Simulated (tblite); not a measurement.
C2H11NSi3.
Structure used (GFN2-xTB), in Å, numbered top down from 1:
```
atom  x, y, z in Å
Si1    2.3157   -0.6083    0.8782
N2     1.6396    0.5873   -0.1722
Si3   -0.0248    0.8336   -0.5953
C4    -0.9871   -0.8071   -0.8205
Si5   -2.0108   -0.4942    0.7676
C6    -1.1570    1.2152    0.9059
H7     2.2923   -1.9311    0.2415
H8     1.5459   -0.6503    2.1224
H9     3.6985   -0.1882    1.1151
H10    2.2935    1.2167   -0.6026
H11   -0.0182    1.7942   -1.7038
H12   -0.3717   -1.7018   -0.8009
H13   -1.5824   -0.8560   -1.7284
H14   -1.7120   -1.4120    1.8712
H15   -3.4630   -0.4391    0.5623
H16   -1.8293    2.0561    0.7569
H17   -0.6362    1.3971    1.8421
```

Computed with GFN2-xTB (tblite): harmonic, unscaled wavenumbers at the GFN2-xTB geometry, gas phase. This tight-binding method is rough: wavenumbers can miss measured ones by several per cent, in bad cases by 10 to 20. Modes of hydrogen on silicon can be 10 to 20 % off. One conformer, not necessarily the lowest. The optimisation stopped once no atom felt more than 0.01 eV/Å.

Lowest wavenumbers of the output (negative numbers stand for imaginary wavenumbers):
```
mode    cm-1
  1     -61.2
  2      12.6
  3      48.6
  4     132.8
  5     144.5
  6     190.9
  7     257.2
  8     353.9
  9     434.7
 10     488.6
 11     534.9
 12     567.3
 13     576.5
 14     604.5
 15     605.7
```

Q: Is this structure a minimum?

A: No. 1 mode is imaginary beyond 20i (61i cm⁻¹), so at this level the point lies at or near a first-order saddle.

Q: Which atoms move in the imaginary mode?

A: 61i: H10 (N–H hydrogen) 46 %, H9 (Si–H hydrogen) 12 %, H7 (Si–H hydrogen) 12 %, H8 (Si–H hydrogen) 11 %. These are shares of the mass-weighted motion.

Q: What is the remedy?

A: Step along that mode in both directions, optimise again with tighter thresholds and repeat the frequencies. The zero-point energy of this point (73.1 kcal/mol) counts the 44 real modes alone, and thermal corrections from it aren't those of a minimum.

Run time: the GFN2-xTB harmonic vibrations run behind this (17 atoms in its input) took 2.4 s on one thread of Intel Xeon at 2.5 GHz, with a peak memory of 0.18 GiB. The host was shared, so the time is rough.
